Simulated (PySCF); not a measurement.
Cards and structures have been mixed up. Pair them.

Structures:
1. `CC#[N+][AlH2-][F]`
2. `c1(C)cc(C)c(pc1)C#C`
3. `C[SiH](Cl)Cl`
4. `C[SiH2]O`
5. `CC[C@H]1CC[O+]([GaH3-])C1`

Card P (geometry PBE0-D3(BJ)/def2-SVP):
* Rotational constants A, B, C: 2.059, 0.890, 0.626 GHz
* Static isotropic polarisability (B3LYP/def2-SVPD): 138.0 au
* 13C chemical shifts (computed TMS as zero) by class (GIAO CAM-B3LYP/pcSseg-1): 166.0 (1 C), 160.5 (1 C), 159.8 (1 C), 153.0 (1 C), 140.9 (1 C), 100.6 (1 C), 85.6 (1 C), 26.3 (1 C), 26.2 (1 C) ppm
* Isotropic shieldings of nuclei other than C and H, by class (GIAO CAM-B3LYP/pcSseg-1): 19 (1 P) ppm
* HOMO energy (B3LYP/def2-SVPD): -6.45 eV
* Dipole moment (B3LYP/def2-SVPD): 2.29 D

Card Q (geometry PBE0-D3(BJ)/def2-SVP):
- Rotational constants A, B, C: 1.910, 0.869, 0.694 GHz
- Static isotropic polarisability (wB97X-D/def2-SVPD): 106.5 au
- 13C chemical shifts (computed TMS as zero) by class (GIAO PBE0/pcSseg-1): 75.9 (1 C), 72.3 (1 C), 41.8 (1 C), 33.4 (1 C), 31.2 (1 C), 14.9 (1 C) ppm
- Strongest line among the 10 lowest singlet transitions (TDDFT wB97X-D/def2-SVPD): S9 at 8.60 eV (144 nm, f = 0.259)
- Isotropic shieldings of nuclei other than C and H, by class (GIAO PBE0/pcSseg-1): 278 (1 O), 1420 (1 Ga) ppm

Card R (geometry PBE0-D3(BJ)/def2-SVP):
- Rotational constants A, B, C: 19.466, 6.395, 5.338 GHz
- Static isotropic polarisability (PBE0/def2-SVPD): 44.9 au
- Dipole moment (PBE0/def2-SVPD): 1.66 D
- HOMO energy (PBE0/def2-SVPD): -8.46 eV
- Lowest singlet excitation (TDDFT PBE0/def2-SVPD): 7.17 eV (173 nm, f = 0.011)

Card S (geometry PBE0-D3(BJ)/def2-SVP):
- Rotational constants A, B, C: 4.283, 2.375, 1.674 GHz
- Static isotropic polarisability (CAM-B3LYP/def2-SVPD): 65.1 au
- 13C chemical shifts (computed TMS as zero) by class (GIAO KT3/pcSseg-2): 7.8 (1 C) ppm
- Lowest triplet excitation (Tamm–Dancoff) (TDA CAM-B3LYP/def2-SVPD): 7.41 eV
- Point group: Cs
- Lowest singlet excitation (TDDFT CAM-B3LYP/def2-SVPD): 7.82 eV (159 nm, f = 0.022)
- Dipole moment (CAM-B3LYP/def2-SVPD): 2.20 D

Card T (geometry PBE0-D3(BJ)/def2-SVP):
* Rotational constants A, B, C: 12.204, 1.515, 1.388 GHz
* Static isotropic polarisability (B3LYP/def2-SVPD): 60.8 au
* Vertical ionisation energy (ΔSCF B3LYP/def2-SVPD): 9.65 eV
* Isotropic shieldings of nuclei other than C and H, by class (GIAO PBE0/pcSseg-1): 23 (1 N), 375 (1 F), 454 (1 Al) ppm
* 13C chemical shifts (computed TMS as zero) by class (GIAO PBE0/pcSseg-1): 124.6 (1 C), 1.3 (1 C) ppm
* Lowest singlet excitation (TDDFT B3LYP/def2-SVPD): 4.83 eV (257 nm, f = 0.002)

Species are written as SMILES; each is one conformer at its optimised geometry, gas phase, non-relativistic unless stated. Electronic properties by PySCF. NMR classes are plain means over equivalent atoms (diastereotopic ones count apart unless rotation or inversion swaps them), as if these changed places fast.

Problem. Which card belongs to which structure?

Solution. P = 2, Q = 5, R = 4, S = 3, T = 1. What ties each card to its structure:
- 1 (card T), C2H5AlFN, monoisotopic mass 89.0 u, 5 heavy atoms: 2 C in 2 classes; the least shielded carbon (124.6 ppm) is a triply bonded carbon; an asymmetric top with C = 1.388 GHz; polarisability 60.8 au for 46 electrons.
- 2 (card P), C9H9P, monoisotopic mass 148.0 u, 10 heavy atoms: 9 C in 9 classes; the least shielded carbon (166.0 ppm) is an aromatic CH carbon; an asymmetric top with C = 0.626 GHz, the lowest such constant on the cards; polarisability 138.0 au for 78 electrons; dipole 2.29 D.
- 3 (card S), CH4Cl2Si, monoisotopic mass 113.9 u, 4 heavy atoms: 1 C in 1 class; point group Cs; an asymmetric top with C = 1.674 GHz; polarisability 65.1 au for 58 electrons; dipole 2.20 D.
- 4 (card R), CH6OSi, monoisotopic mass 62.0 u, 3 heavy atoms: an asymmetric top with C = 5.338 GHz, the highest such constant on the cards; polarisability 44.9 au for 34 electrons; dipole 1.66 D.
- 5 (card Q), C6H15GaO, monoisotopic mass 172.0 u, 8 heavy atoms: 6 C in 6 classes; the least shielded carbon (75.9 ppm) is an sp3 carbon bound to oxygen; an asymmetric top with C = 0.694 GHz; polarisability 106.5 au for 90 electrons.

Timing: 14 timed runs behind this (inputs of 8 to 23 atoms) took 5 s to 8.6 min of wall time each (median 43 s), on one thread of various Arm Neoverse and Intel Xeon processors (where recorded). Among them: TDDFT PBE0/def2-SVPD (9 atoms), 5 s; PBE0-D3(BJ)/def2-SVP geometry optimisation (5 runs, 8 to 23 atoms), 10 s to 3.8 min each; PBE0/pcSseg-1 NMR shielding (2 runs, 10 to 23 atoms), 7.6 to 73 s each; CAM-B3LYP/pcSseg-1 NMR shielding (19 atoms), 45 s; TDDFT B3LYP/def2-SVPD (2 runs, 10 to 19 atoms), 40 s to 7.2 min each; TDDFT wB97X-D/def2-SVPD (23 atoms), 8.6 min. Each time covers all that its run computed. Some hosts were shared, so the times are rough.
